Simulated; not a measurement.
Reaction (ligand exchange at the Si–N bond): `N[SiH2][SiH3]` + `BNC=C` → `BN(C=C)[SiH2][SiH3]` + NH₃

Isolated molecules relaxed with PBE0-D4/def2-TZVP; ΔE leaves out vibrations. CCSD(T)/CBS adds triple-zeta CCSD(T) − MP2 to the extrapolated MP2 energy (def2 sets, frozen cores). This one scheme is used for every species. DFT in def2-TZVPP. Each species was taken in one conformer, which may not be the lowest.

```csv
level,ΔE (eV)
BLYP-D4,0.11
r2SCAN-D4,0.15
ωB97X-V,0.13
CCSD/CBS(def2),0.11
```

Q: What does CCSD(T)/CBS give? (Best estimate.)

A: the program gave: +0.06 eV. The listed levels differ from it by 0.05, 0.09, 0.07, 0.05 eV.

Largest T1 diagnostic among the species: 0.014.

In def2-TZVPP, CCSD(T) changes the Hartree–Fock value by −0.25 eV (the triples alone add −0.04 eV) and MP2 changes it by −0.27 eV. From BLYP to BHLYP (50 % exact exchange), in def2-TZVPP and without D4, ΔE moves by −0.04 eV. The D4 term adds −0.17 eV with B3LYP and −0.10 eV with PBE0; it sums over pairs of atoms, weighted by their polarisabilities, and B3LYP, whose exchange is more repulsive, gets the larger term.

B3LYP here is the variant with VWN-RPA as its local correlation; programs differ in this.

CCSD(T)/CBS has its own doubt, a few kJ/mol and more with outer-core shells, so smaller differences from it don't rank the levels.

Wall times of runs on species here: PBE0-D4/def2-TZVP vibrational analysis (3 runs), 7.5 s to 1.9 min each. They ran on 2 to 4 threads of AMD EPYC 7R13 or AMD EPYC 7R43 (where recorded), plus one NVIDIA H100 GPU for one of the runs. Some shared hosts and GPUs; development build.
